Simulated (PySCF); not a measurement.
# Ac(OCH3)3 at several levels of theory

Computed with PySCF 2.14.0 (density fitting, no spin-orbit coupling) at the geometry relaxed with B3LYP:

```xyz
16
Ac(OCH3)3 (singlet)
Ac    0.0000    0.0000   -0.0067
O     2.2626    0.0026   -0.0003
C     3.6534   -0.0006    0.0062
H     4.0742    0.2948   -0.9772
H     4.0689    0.7063    0.7539
H     4.0695   -1.0016    0.2440
O    -1.1335    1.9582   -0.0003
C    -1.8262    3.1642    0.0062
H    -2.2924    3.3810   -0.9772
H    -2.6461    3.1706    0.7539
H    -1.1674    4.0251    0.2440
O    -1.1291   -1.9608   -0.0003
C    -1.8272   -3.1636    0.0062
H    -1.7818   -3.6757   -0.9772
H    -1.4228   -3.8769    0.7539
H    -2.9022   -3.0235    0.2440
```

```tsv
level	basis	state	HOMO (eV)	gap (eV)	charge on Ac1 (e)	population of f-type functions on Ac1 (core shells left out)	dipole about the centre of mass (D)	largest force component (eV/Å)
B3LYP	Ac Stuttgart RSC 1997 with ECP60, O def2-SVP, C def2-SVP, H def2-SVP	singlet	-6.54	4.79	1.13	0.47	0.04	0.02
```

Charges are Mulliken's, which hang on the basis. The relaxation used the grid (50, 194), these runs (75, 302) or, all-electron (x2c bases, spin-free X2C Hamiltonian), (99, 590).

**Question.** Order these levels, in the first row's basis, by the HOMO–LUMO gap they give here, smallest first.
A. PBE0
B. CAM-B3LYP
C. TPSS
D. HF

**Answer.** C (3.54 eV), A (5.34 eV), B (7.36 eV), D (10.64 eV).

**Question.** And their other results?

**Answer.** 
```
    level    state  HOMO (eV)  gap (eV)  charge on Ac1 (e)  population of f-type functions on Ac1 (core shells left out)  dipole about the centre of mass (D)  largest force component (eV/Å)
     PBE0  singlet      -6.80      5.34               1.21                                                          0.46                                 0.04                            0.29
     TPSS  singlet      -5.43      3.54               1.05                                                          0.50                                 0.04                            0.43
       HF  singlet     -10.52     10.64               1.74                                                          0.31                                 0.04                            1.13
CAM-B3LYP  singlet      -8.18      7.36               1.16                                                          0.46                                 0.04                            0.08
```

In the first row's basis the gap widens with exact exchange: 3.5 eV for TPSS (none); 4.8 to 5.3 eV for B3LYP, PBE0 (a fixed share); 7.4 to 10.6 eV for CAM-B3LYP, Hartree–Fock (rising or full at long range).

No frequency check is given that shows the relaxed geometry to be a minimum, and it was reached by following one of several unstable modes of a saddle point.

Timing: 5 timed runs behind this (inputs of 16 atoms) took 7.9 to 29 s of wall time each (median 18 s), on 4 threads of Intel Xeon 6975P-C (Granite Rapids). The hosts were shared, so the times are rough.
